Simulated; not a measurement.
Reactions of `CCB(S)O[SiH3]`.

Gas-phase electronic energies from the program, PBE0-D4/def2-TZVP geometries. CCSD(T)/CBS adds triple-zeta CCSD(T) − MP2 to the extrapolated MP2 energy (def2 sets, frozen cores). This one scheme is used for every species. DFT in def2-TZVPP. For Br outer-core shells are correlated without core-valence functions, which leaves a few kJ/mol of doubt a bond. Scalar relativity is left out up to krypton. Each species was taken in one conformer, which may not be the lowest.

| reaction | PBE0-D4 (kcal/mol) | B2PLYP (kcal/mol) | CCSD/CBS(def2) (kcal/mol) | CCSD(T)/CBS(def2) (kcal/mol) |
| --- | --- | --- | --- | --- |
| `CCB(S)O[SiH3]` + H₂O → `CCB(O)S` + `O[SiH3]` | 0.1 | -0.6 | 1.0 | 1.1 |
| `CCB(S)O[SiH3]` + `FCCCl` → `CCB(F)S` + `[SiH3]OCCCl` | -2.4 | -3.1 | -2.5 | -2.4 |
| `CCB(S)O[SiH3]` + `CB(S)S` → `CCB(S)S` + `CB(S)O[SiH3]` | 0.6 | 0.7 | 0.8 | 0.7 |
| `CCB(S)O[SiH3]` + `CCCO` → `CCCOCC` + `[SiH3]OBS` | 17.6 | 16.1 | 17.6 | 17.6 |
| `CCB(S)O[SiH3]` + `N[SiH2]F` → `F[SiH2]N[SiH3]` + `CCB(O)S` | 7.3 | 8.5 | 8.4 | 8.1 |
| `CCB(S)O[SiH3]` + `NCF` → `FCN[SiH3]` + `CCB(O)S` | 10.2 | 11.2 | 11.3 | 11.1 |
| `CCB(S)O[SiH3]` + `CC(=O)O` → `[SiH3]OBS` + `CCCC(=O)O` | 11.2 | 10.4 | 10.3 | 10.3 |
| `CCB(S)O[SiH3]` + `O[Si]Br` → `CCB(O)O[SiH3]` + `S[Si]Br` | -7.1 | -5.9 | -6.1 | -6.1 |
| `CCB(S)O[SiH3]` + H–F → `FB(S)O[SiH3]` + `CC` | -32.3 | -35.6 | -32.5 | -31.6 |

Largest T1 diagnostic: 0.015, for `CC(=O)O`.

Wall times of runs on species here (2 to 18 atoms): PBE0-D4/def2-TZVPP single point (25 runs), 0.15 to 22 s each on 2 to 4 threads, plus one NVIDIA H100 GPU for 4 of the runs; PBE0-D4/def2-TZVP vibrational analysis (18 runs), 0.8 s to 3.5 min each on 2 to 4 threads, plus one NVIDIA H100 GPU for one of the runs. They ran on various AMD EPYC and Arm Neoverse processors (where recorded). Some hosts and some GPUs were shared, and the program was a development build.
